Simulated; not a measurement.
A relaxation, step by step

CH9BFN, singlet, PBE0-D4/def2-TZVP. Settings:

```yaml
hamiltonian: {xc: pbe0, dispersion: d4}
relax: {f_tol: 0.005, max_steps: 200}
```

Start, a step off a saddle point along its unstable mode:

```
13
angstrom
B -1.3316 0.1865 -0.0508
C 0.0026 -1.1530 -0.5816
H -2.2693 -0.4678 -0.4435
H -1.0654 1.1750 -0.6820
H 0.6271 1.2591 1.2925
F -1.2757 0.3022 1.3152
H 0.2762 -0.1689 -0.1569
N 1.2635 0.9671 0.5700
H -0.4952 -1.2140 -1.5510
H 1.0555 -1.3524 -0.7712
H -0.3660 -1.9396 0.0798
H 2.1165 0.6493 1.0028
H 1.4621 1.7565 -0.0231
```

```csv
step,energy less the last (meV),largest force component (eV/Å)
1,1942.8,2.152
7,1067.1,0.739
13,1032.4,0.348
19,943.6,0.315
25,197.3,1.229
31,107.9,0.136
37,39.6,0.039
43,31.7,0.198
49,26.4,0.018
55,20.6,0.106
61,13.9,0.164
67,10.1,0.017
73 (rejected trial),9.3,0.135
79,7.1,0.030
85,3.2,0.042
91,0.1,0.010
95,0.0,0.001
```

Step 7, positions (Å) and forces (eV/Å):

```tsv
atom	x	y	z	Fx	Fy	Fz
B1	-1.869	0.556	0.115	0.082	-0.082	0.739
C2	0.199	-1.680	-0.858	0.001	-0.276	0.098
H3	-2.586	-0.271	-0.356	-0.079	-0.094	-0.014
H4	-1.351	1.427	-0.500	0.084	0.181	-0.110
H5	0.860	1.459	1.457	0.122	-0.008	-0.153
F6	-1.671	0.526	1.437	-0.083	0.015	-0.619
H7	0.405	-0.661	-0.525	0.138	0.020	0.025
N8	1.525	1.360	0.692	0.040	0.164	0.155
H9	-0.374	-1.642	-1.793	0.182	-0.126	0.156
H10	1.163	-2.203	-1.008	-0.524	0.245	0.017
H11	-0.391	-2.205	-0.088	0.234	0.127	-0.305
H12	2.398	1.039	1.103	-0.158	0.069	-0.092
H13	1.694	2.295	0.324	-0.039	-0.236	0.101
```

Last step (95):

B1  (-1.193, 1.176, 0.572)
C2  (0.580, -1.966, -0.725)
H3  (-1.662, 0.945, -0.526)
H4  (-1.532, 2.240, 1.054)
H5  (0.911, 1.505, 1.186)
F6  (-1.273, 0.099, 1.462)
H7  (1.608, -1.770, -0.414)
N8  (0.429, 1.330, 0.309)
H9  (0.338, -1.385, -1.616)
H10  (0.489, -3.025, -0.964)
H11  (-0.115, -1.716, 0.077)
H12  (0.798, 0.470, -0.090)
H13  (0.622, 2.096, -0.327)
(Å)

Hardware: 4 CPU threads of an Arm Neoverse V2, shared host. Wall time about 2.5 min.
